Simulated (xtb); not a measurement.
O$_{2}$Se, triplet, geometry from GFN2-xTB (a higher spin typed on purpose: for a closed-shell molecule this is an excited state), atoms displaced at random by about 0.06 Å a coordinate; GFN2-xTB run with xtb.

A correct input:

The xtb input:
```
$ xtb mol.xyz --gfn 2 --chrg 0 --uhf 2 --opt --json

# file mol.xyz
3

O     -1.34136540     0.52140544    -0.00900118
Se     0.01894875    -0.25027945    -0.09773324
O      1.35405030     0.65037083     0.13002578
```

It converges to -11.15138 Eh.

Edit:
```diff
-$ xtb mol.xyz --gfn 2 --chrg 0 --uhf 2 --opt --json
+$ xtb mol.xyz --gfn 3 --chrg 0 --uhf 2 --opt --json
```

What happens when this is run?

--gfn 3 names no method. The program accepts it and gives the same energy as the correct input, -11.15138 Eh, so here the slip does no harm.

Edit:
```diff
-$ xtb mol.xyz --gfn 2 --chrg 0 --uhf 2 --opt --json
+$ xtb mol.xyz --gfn 2 --chrg 0 --uhf 2 --opt --gnf2 --json
```

What happens when this is run?

An option is misspelt. The program ignores the option; the run is otherwise unchanged.

Edit:
```diff
-$ xtb mol.xyz --gfn 2 --chrg 0 --uhf 2 --opt --json
+$ xtb mol.xyz --gfn 2 --chrg 0 --uhf 2 --opt --iterations 3 --json
```

What happens when this is run?

--iterations 3 is too few SCF cycles. The run doesn't converge: `-1- scf: Self consistent charge iterator did not converge`.
